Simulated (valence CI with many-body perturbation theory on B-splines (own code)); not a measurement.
## E1 line list for Cm81+

Calculated by relativistic CI+MBPT: five valence electrons over a frozen Dirac-Fock core [Ne], a basis of 9 s, 9 p, 8 d, 6 f, 3 g, 1 h functions for each j, with the one-electron correlation potential Σ1 (screened to all orders), the two-electron term Σ2, the three-electron term Σ3, Breit, model QED; selected single and double excitations, second order for the rest (own B-spline code, finite nucleus).

The last digits are not significant, and no measured levels were compared; by estimate large intervals hold to a few tenths of a per cent, small ones and those within an open d or f shell to about a per cent. Among the levels kept, up to 620 cm⁻¹ of a level comes from second order outside the variational space, and about a tenth of that is noise between levels of different J, which matters for small intervals.

Lines 101 to 150 of 219 in falling wavelength, among levels below 168.85 Ry, chosen from the strongest by gf and those to the six lowest levels. Wavelengths and rates use the calculated energies. Electric multipoles are in the length gauge, E1 and E2 with the static RPA response of the core. Weak lines are less certain than strong ones. Lines between different terms over intervals too small for the method are left out, as are lines whose strength nearly cancels. The highest levels of a list are the least certain.

Levels are named by their leading jj configuration (3d3/2^4 stands for four electrons in 3d with j = 3/2), which in mixed levels can hold well under half, so a name can repeat and another be missing. Letters in brackets count levels of one name in rising energy.

| λ vac (nm) | Upper | Lower | A (s⁻¹) | log gf | Branch % |
| --- | --- | --- | --- | --- | --- |
| 2.313 | (3s^2 3p1/2 3d3/2 3d5/2) J=5/2 [b] | (3s^2 3p1/2 3p3/2 3d3/2) J=3/2 [c] | 3.04e+10 | -1.83 | 0.8 |
| 2.178 | (3s^2 3p1/2 3p3/2 3d5/2) J=3/2 [a] | (3s^2 3p1/2 3p3/2^2) J=1/2 | 7.56e+09 | -2.67 | 0.8 |
| 2.168 | (3s^2 3p1/2 3p3/2 3d5/2) J=7/2 [a] | (3s^2 3p1/2 3p3/2^2) J=5/2 | 3.84e+09 | -2.66 | 26.4 |
| 2.166 | (3s 3p1/2^2 3p3/2 3d5/2) J=3/2 [a] | (3s^2 3p1/2 3p3/2 3d3/2) J=3/2 [b] | 4.75e+10 | -1.87 | 1.8 |
| 2.118 | (3s 3p1/2^2 3p3/2 3d5/2) J=3/2 [a] | (3s 3p1/2^2 3p3/2^2) J=1/2 | 6.94e+10 | -1.73 | 2.6 |
| 2.096 | (3s^2 3p1/2 3p3/2 3d5/2) J=3/2 [a] | (3s^2 3p1/2 3p3/2^2) J=5/2 | 8.61e+10 | -1.64 | 9.0 |
| 2.083 | (3s 3p1/2^2 3p3/2 3d5/2) J=3/2 [a] | (3s^2 3p1/2 3p3/2 3d3/2) J=3/2 [a] | 3.20e+11 | -1.08 | 11.9 |
| 2.080 | (3s^2 3p1/2 3p3/2 3d5/2) J=5/2 [a] | (3s^2 3p1/2 3p3/2^2) J=5/2 | 4.89e+11 | -0.72 | 61.4 |
| 2.071 | (3s^2 3p1/2 3d3/2 3d5/2) J=7/2 [a] | (3s^2 3p1/2 3p3/2 3d3/2) J=7/2 | 2.47e+11 | -0.90 | 12.4 |
| 2.059 | (3s^2 3p1/2 3d3/2 3d5/2) J=5/2 [c] | (3s^2 3p1/2 3p3/2 3d3/2) J=3/2 [c] | 1.06e+12 | -0.39 | 1.9 |
| 2.045 | (3s^2 3p1/2 3p3/2 3d5/2) J=3/2 [a] | (3s^2 3p1/2 3p3/2^2) J=3/2 | 7.25e+11 | -0.74 | 75.7 |
| 2.044 | (3s^2 3p1/2 3d3/2 3d5/2) J=5/2 [b] | (3s^2 3p1/2 3p3/2 3d3/2) J=7/2 | 4.57e+10 | -1.77 | 1.2 |
| 2.032 | (3s^2 3p1/2 3d3/2 3d5/2) J=5/2 [a] | (3s^2 3p1/2 3p3/2 3d3/2) J=5/2 [a] | 1.63e+11 | -1.22 | 5.4 |
| 2.031 | (3s 3p1/2^2 3p3/2 3d5/2) J=3/2 [b] | (3s^2 3p1/2 3p3/2 3d3/2) J=1/2 [a] | 1.16e+11 | -1.54 | 1.7 |
| 2.029 | (3s^2 3p1/2 3p3/2 3d5/2) J=5/2 [a] | (3s^2 3p1/2 3p3/2^2) J=3/2 | 2.72e+11 | -1.00 | 34.1 |
| 2.028 | (3s 3p1/2^2 3p3/2 3d5/2) J=5/2 | (3s 3p1/2^2 3p3/2^2) J=5/2 | 7.74e+11 | -0.54 | 25.3 |
| 2.026 | (3s^2 3p1/2^2 3d5/2) J=5/2 | (3s^2 3p1/2^2 3p3/2) J=3/2 | 1.11e+12 | -0.39 | 100.0 |
| 2.020 | (3s^2 3p1/2 3d3/2 3d5/2) J=5/2 [b] | (3s^2 3p1/2 3p3/2 3d3/2) J=3/2 [b] | 8.59e+11 | -0.50 | 22.8 |
| 2.020 | (3s^2 3p1/2 3p3/2 3d5/2) J=3/2 [b] | (3s^2 3p1/2 3p3/2^2) J=1/2 | 1.11e+12 | -0.57 | 79.3 |
| 2.017 | (3s^2 3p1/2 3d3/2 3d5/2) J=3/2 [b] | (3s^2 3p1/2 3p3/2 3d3/2) J=3/2 [c] | 2.75e+11 | -1.17 | 0.5 |
| 2.017 | (3s^2 3p1/2 3d3/2 3d5/2) J=7/2 [a] | (3s^2 3p1/2 3p3/2 3d3/2) J=5/2 [a] | 9.27e+11 | -0.34 | 46.4 |
| 2.011 | (3s^2 3p1/2 3d3/2 3d5/2) J=9/2 | (3s^2 3p1/2 3p3/2 3d3/2) J=7/2 | 1.17e+12 | -0.15 | 97.1 |
| 2.011 | (3s 3p1/2^2 3p3/2 3d5/2) J=1/2 | (3s 3p1/2^2 3p3/2^2) J=1/2 | 1.09e+12 | -0.88 | 76.8 |
| 2.007 | (3s^2 3p1/2 3p3/2 3d5/2) J=1/2 | (3s^2 3p1/2 3p3/2^2) J=1/2 | 1.45e+12 | -0.76 | 78.8 |
| 2.006 | (3s^2 3p1/2 3p3/2 3d5/2) J=5/2 [b] | (3s^2 3p1/2 3p3/2^2) J=5/2 | 4.25e+11 | -0.81 | 17.6 |
| 2.001 | (3s^2 3p1/2 3d3/2 3d5/2) J=3/2 [a] | (3s^2 3p1/2 3p3/2 3d3/2) J=3/2 [b] | 6.65e+11 | -0.80 | 33.9 |
| 1.999 | (3s^2 3p1/2 3d3/2 3d5/2) J=3/2 [b] | (3s^2 3p1/2 3p3/2 3d3/2) J=1/2 [b] | 8.62e+11 | -0.68 | 1.5 |
| 1.998 | (3s 3p1/2^2 3p3/2 3d5/2) J=7/2 [a] | (3s 3p1/2^2 3p3/2^2) J=5/2 | 1.18e+12 | -0.25 | 70.5 |
| 1.996 | (3s 3p1/2^2 3p3/2 3d5/2) J=3/2 [b] | (3s 3p1/2^2 3p3/2^2) J=1/2 | 8.31e+11 | -0.70 | 12.0 |
| 1.993 | (3s^2 3p1/2 3d3/2 3d5/2) J=3/2 [a] | (3s^2 3p1/2 3p3/2 3d3/2) J=1/2 [a] | 4.41e+11 | -0.98 | 22.5 |
| 1.991 | (3s^2 3p1/2 3d3/2 3d5/2) J=5/2 [b] | (3s^2 3p1/2 3p3/2 3d3/2) J=5/2 [a] | 4.01e+11 | -0.84 | 10.7 |
| 1.989 | (3s^2 3p1/2 3p3/2 3d5/2) J=7/2 [b] | (3s^2 3p1/2 3p3/2^2) J=5/2 | 1.94e+12 | -0.04 | 99.9 |
| 1.986 | (3s^2 3p1/2 3d3/2 3d5/2) J=5/2 [a] | (3s^2 3p1/2 3p3/2 3d3/2) J=3/2 [a] | 1.43e+12 | -0.29 | 47.4 |
| 1.985 | (3s^2 3p1/2 3d3/2 3d5/2) J=1/2 | (3s^2 3p1/2 3p3/2 3d3/2) J=3/2 [b] | 2.73e+11 | -1.49 | 17.8 |
| 1.979 | (3s 3p1/2^2 3p3/2 3d5/2) J=1/2 | (3s^2 3p1/2 3p3/2 3d3/2) J=3/2 [a] | 8.86e+10 | -1.98 | 6.2 |
| 1.978 | (3s 3p1/2^2 3p3/2 3d5/2) J=3/2 [a] | (3s 3p1/2^2 3p3/2^2) J=5/2 | 1.78e+11 | -1.38 | 6.6 |
| 1.978 | (3s^2 3p1/2 3d3/2 3d5/2) J=1/2 | (3s^2 3p1/2 3p3/2 3d3/2) J=1/2 [a] | 1.12e+12 | -0.88 | 72.8 |
| 1.976 | (3s^2 3p1/2 3d3/2 3d5/2) J=5/2 [c] | (3s^2 3p1/2 3p3/2 3d3/2) J=5/2 [b] | 1.36e+11 | -1.32 | 0.2 |
| 1.973 | (3s^2 3p1/2 3d3/2 3d5/2) J=3/2 [a] | (3s^2 3p1/2 3p3/2 3d3/2) J=5/2 [a] | 1.62e+11 | -1.42 | 8.3 |
| 1.968 | (3s^2 3p1/2 3d3/2 3d5/2) J=7/2 [b] | (3s^2 3p1/2 3p3/2 3d3/2) J=5/2 [b] | 1.25e+12 | -0.24 | 2.6 |
| 1.965 | (3s 3p1/2^2 3p3/2 3d5/2) J=3/2 [b] | (3s^2 3p1/2 3p3/2 3d3/2) J=3/2 [a] | 1.13e+11 | -1.58 | 1.6 |
| 1.958 | (3s^2 3p1/2 3p3/2 3d5/2) J=5/2 [b] | (3s^2 3p1/2 3p3/2^2) J=3/2 | 1.98e+12 | -0.17 | 82.0 |
| 1.950 | (3s^2 3p1/2 3p3/2 3d5/2) J=3/2 [b] | (3s^2 3p1/2 3p3/2^2) J=5/2 | 1.80e+11 | -1.39 | 12.9 |
| 1.948 | (3s^2 3p1/2 3d3/2 3d5/2) J=5/2 [b] | (3s^2 3p1/2 3p3/2 3d3/2) J=3/2 [a] | 5.31e+10 | -1.74 | 1.4 |
| 1.938 | (3s 3p1/2^2 3p3/2 3d5/2) J=7/2 [b] | (3s 3p1/2^2 3p3/2^2) J=5/2 | 5.82e+11 | -0.58 | 6.1 |
| 1.930 | (3s^2 3p1/2 3d3/2 3d5/2) J=3/2 [a] | (3s^2 3p1/2 3p3/2 3d3/2) J=3/2 [a] | 1.48e+11 | -1.48 | 7.5 |
| 1.905 | (3s^2 3p1/2 3p3/2 3d5/2) J=3/2 [b] | (3s^2 3p1/2 3p3/2^2) J=3/2 | 1.70e+08 | -4.43 | 0.0 |
| 1.894 | (3s^2 3p1/2 3p3/2 3d5/2) J=1/2 | (3s^2 3p1/2 3p3/2^2) J=3/2 | 1.67e+11 | -1.75 | 9.1 |
| 1.891 | (3s^2 3p1/2 3d3/2 3d5/2) J=5/2 [a] | (3s 3p1/2^2 3p3/2^2) J=5/2 | 5.42e+10 | -1.76 | 1.8 |
| 1.885 | (3s^2 3p1/2 3p3/2^2) J=3/2 | (3s^2 3p1/2^2 3d5/2) J=5/2 | 2.60e+07 | -5.26 | 0.1 |

(1) How does gf follow from A for the line at 1.930 nm?

Results:

(1) gf = 1.4992 × (2J+1)_upper × A / σ², with σ = 5181624 cm⁻¹ and 2J+1 = 4: gf = 0.0331.

The calculation behind this needed 5 min on one thread of Intel Xeon Platinum 8259CL (Skylake/Cascade Lake). The host was shared with other jobs.
